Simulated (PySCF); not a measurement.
Screening by computed properties: pick the candidate that meets the target.

All species are isolated and taken at one optimised geometry, non-relativistic unless stated; the electronic structure was computed with PySCF and density fitting.

The conformers computed, where there is a choice (atom-mapped SMILES and torsion angles):
- `[S:1]=[PH:2]([c:3]1[cH:4][cH:5][cH:6][cH:7][cH:8]1)[c:9]1[cH:10][cH:11][cH:12][cH:13][cH:14]1`: S1–P2–C3–C4 -25°, S1–P2–C9–C10 16°
- `[F:1][CH2:2][CH:3]1[CH2:4][CH2:5]1`: F1–C2–C3–C4 -150°
- `[F:1][C:2]([F:3])([F:4])[GeH2:5][C:6]([F:7])([F:8])[F:9]`: F1–C2–Ge5–C6 70°, C2–Ge5–C6–F7 -55°

Task: Wanted: electronic spatial extent ⟨r²⟩ about the centre of nuclear charge above 420 bohr² (CAM-B3LYP/def2-SVPD) and HOMO energy below -11 eV (CAM-B3LYP/def2-SVPD), at PBE0-D3(BJ)/def2-SVP geometries. Which candidate meets both?
A. `FC1CCC1`
B. `F[C](F)(F)[GeH2][C](F)(F)F`
C. `FCC1CC1`
D. `c1cccc([PH](c2ccccc2)=S)c1`

Result: B. Computed values:
```csv
species,electronic spatial extent ⟨r²⟩ about the centre of nuclear charge,HOMO energy
FC1CCC1,397 bohr²,-10.20 eV
FCC1CC1,453 bohr²,-9.92 eV
F[C](F)(F)[GeH2][C](F)(F)F,1513 bohr²,-11.21 eV
c1cccc([PH](c2ccccc2)=S)c1,3663 bohr²,-7.80 eV
```

Task: Wanted: HOMO–LUMO gap above 11.5 eV (CAM-B3LYP/def2-SVPD) and lowest triplet excitation (Tamm–Dancoff) above 8 eV (TDA CAM-B3LYP/def2-SVPD), at PBE0-D3(BJ)/def2-SVP geometries. Which candidate meets both?
A. `FCC1CC1`
B. `FC1CCC1`
C. `c1cccc([PH](c2ccccc2)=S)c1`
D. `F[C](F)(F)[GeH2][C](F)(F)F`

Result: B. Computed values:
```
                   species  HOMO–LUMO gap  lowest triplet excitation (Tamm–Dancoff)
c1cccc([PH](c2ccccc2)=S)c1        7.42 eV                                   3.95 eV
                   FCC1CC1       11.42 eV                                   8.12 eV
                   FC1CCC1       11.64 eV                                   8.30 eV
F[C](F)(F)[GeH2][C](F)(F)F       11.87 eV                                   7.83 eV
```

Cost: 4 timed runs behind this (TDDFT CAM-B3LYP/def2-SVPD; inputs of 11 to 25 atoms) needed 96 s to 4 min of wall time each, on one thread of Arm Neoverse V1 or Arm Neoverse V2 (where recorded). Some hosts were shared with other jobs, which can slow a run.
